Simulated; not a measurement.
Lv-, configuration [Rn] 5f14 6d10 7s2 7p5.

Calculated with a radial shooting solver on a logarithmic mesh with Libxc functionals: scalar-relativistic Kohn-Sham, PBEsol, spin-polarised, spherical densities, finite nucleus; open shells are filled with parallel spins first (spin-orbit coupling, left out, can overturn this in heavy ions); Fermi nuclear charge, rms radius 6.12 fm (estimated from 0.836 A^(1/3) + 0.57 fm); hard spherical wall at 3 bohr.

Energy parts (eV):
part                       energy
total                 -1404888.57
kinetic                1924047.21
electron-nucleus      -3806303.91
Hartree                 497013.96
exchange-correlation    -19645.84

Orbitals (lengths in bohr, moments of r in powers of bohr; <r^-3> diverges for s and p1/2):
orbital  occ.  eigenvalue (eV)       <r>  <r^-3>
1s up       1        -211889.8  0.009135       -
1s down     1        -211889.8  0.009135       -
2s up       1        -43909.77   0.03843       -
2s down     1        -43909.75   0.03843       -
2p up       3        -32072.39   0.03967  138300
2p down     3        -32072.37   0.03967  138300
3s up       1        -11851.92    0.1009       -
3s down     1        -11851.90    0.1009       -
3p up       3        -8710.798    0.1118   36970
3p down     3        -8710.778    0.1118   36970
3d up       5        -6946.350    0.1037    3062
3d down     5        -6946.331    0.1037    3062
4s up       1        -3427.637    0.2151       -
4s down     1        -3427.609    0.2151       -
4p up       3        -2413.167    0.2448   10900
4p down     3        -2413.139    0.2448   10900
4d up       5        -1743.306    0.2531   855.6
4d down     5        -1743.276    0.2531   855.6
4f up       7        -1140.351    0.2393   200.8
4f down     7        -1140.323    0.2393   200.8
5s up       1        -900.5918    0.4217       -
5s down     1        -900.5399    0.4217       -
5p up       3        -559.5209    0.4930    3206
5p down     3        -559.4718    0.4930    3206
5d up       5        -312.1162    0.5537   224.8
5d down     5        -312.0564    0.5536   224.9
6s up       1        -154.8066    0.8446       -
6s down     1        -154.6780    0.8446       -
5f up       7         -88.5324    0.6428   40.31
5f down     7         -88.4526    0.6427   40.32
6p up       3         -59.5013     1.063   688.3
6p down     3         -59.3782     1.063   688.5
6d up       5           6.4352     1.399   31.78
6d down     5           6.6969     1.395   32.03
7s up       1          11.1335     1.740       -
7s down     1          11.6948     1.736       -
7p up       3          37.8434     1.893   226.3
7p down     2          38.5794     1.892   227.1
6f up       0          53.8325     1.810   3.694
6f down     0          54.4244     1.805   3.751
7d up       0          72.1941     1.861   28.37
7d down     0          72.8601     1.864   28.18

The highest occupied level is 7p down at 38.579 eV. The density falls to 0.001 e/bohr^3 at r = 2.92 bohr.

Run time: the run behind this took 0.33 s of wall time on one thread (processor not recorded).
